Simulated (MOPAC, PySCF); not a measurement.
Isomers of CH3B3. Isolated molecules, 0 K electronic values unless said otherwise. One relaxed conformer stands for each flexible species; it need not be the lowest. Strings in code marks are SMILES.

Quantity: electronic energy of isomers of CH3B3 relative to `B1B2BC12`, in kJ/mol. Semi-empirical values (MOPAC) are differences of heats of formation.

Level 1: PBE-D3(BJ)/def2-TZVP // PBE0-D3(BJ)/def2-TZVP (PySCF)
Level 2: PBE/6-31G* // PBE0-D3(BJ)/def2-TZVP (PySCF)
Level 3: PM3 // PBE0-D3(BJ)/def2-TZVP (MOPAC)
Level 4: PM6 // PBE0-D3(BJ)/def2-TZVP (MOPAC)

| species | level 2 | level 3 | level 4 |
|---|---|---|---|
| `BC1=BB1` | 122.6 | 208.5 | 147.0 |
| `B=C=BB` | 79.8 | 50.1 | 90.1 |
| `B=BB=C` | 240.0 | 228.4 | 352.7 |
| `CB1B=B1` | 244.0 | 217.0 | 254.5 |
| `B1B2CB12` | 161.7 | 167.4 | 186.8 |
| `BB1B=C1` | 176.8 | 210.4 | 230.2 |

**Question.** What does level 1 give for each?

**Answer.** 
- `BC1=BB1`: 127.6
- `B=C=BB`: 80.8
- `B=BB=C`: 226.8
- `CB1B=B1`: 245.2
- `B1B2CB12`: 160.6
- `BB1B=C1`: 177.3
